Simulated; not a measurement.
The numbers below are computed, except where a source is named.
Ta+, configuration [Xe] 4f14 5d3 6s1.

Code: a radial shooting solver on a logarithmic mesh with Libxc functionals. Model: Dirac Kohn-Sham, PBE, spin-unpolarised, spherical densities, finite nucleus; open shells fill j = l - 1/2 first; Fermi nuclear charge, rms radius 5.3507 fm.

Energy parts (hartree):
| part | energy |
|---|---|
| total | -15623.3311 |
| kinetic | 17530.7575 |
| electron-nucleus | -38942.0492 |
| Hartree | 6105.1057 |
| exchange-correlation | -317.1450 |

Orbitals (lengths in bohr, moments of r in powers of bohr; <r^-3> diverges for s and p1/2):
orbital  occ.  eigenvalue (hartree)  <r^-3>      <r^2>      <r>
1s1/2       2             -2471.794       -  0.0004789  0.01867
2s1/2       2             -424.6245       -   0.007318  0.07835
2p1/2       2             -405.8980       -   0.005233  0.06487
2p3/2       4             -359.2213   15570   0.006436  0.07271
3s1/2       2             -97.46130       -    0.04786   0.2043
3p1/2       2             -89.12088       -    0.04397   0.1943
3p3/2       4             -79.07231    3502    0.05060   0.2088
3d3/2       4             -64.96295   604.1    0.03932   0.1829
3d5/2       6             -62.77416   516.3    0.04114   0.1874
4s1/2       2             -20.06746       -     0.2378   0.4587
4p1/2       2             -16.62587       -     0.2458   0.4644
4p3/2       4             -14.31229   806.7     0.2818   0.4975
4d3/2       4              -8.65135   121.3     0.3095   0.5165
4d5/2       6              -8.22630   101.5     0.3233   0.5279
4f5/2       6              -1.19527   17.76     0.5120   0.6342
4f7/2       8              -1.12245   16.91     0.5313   0.6452
5s1/2       2              -2.92595       -      1.367    1.102
5p1/2       2              -1.93091       -      1.694    1.222
5p3/2       4              -1.61054   109.3      2.006    1.329
5d3/2       3              -0.39165   6.883      5.166    2.074
5d5/2       0              -0.36853   5.517      5.574    2.153
6s1/2       1              -0.42295       -      10.74    3.086
6p1/2       0              -0.25948       -      16.92    3.863
6p3/2       0              -0.23374   8.931      19.65    4.167

The highest occupied level is 5d3/2 at -10.657 eV. The density falls to 0.001 e/bohr^3 at r = 4.37 bohr. The electron density at the nucleus is 1.313e+06 e/bohr^3.

Run time: the run behind this needed 0.18 s of wall time on one thread of Arm Neoverse V2. The host was shared, so the time is rough.
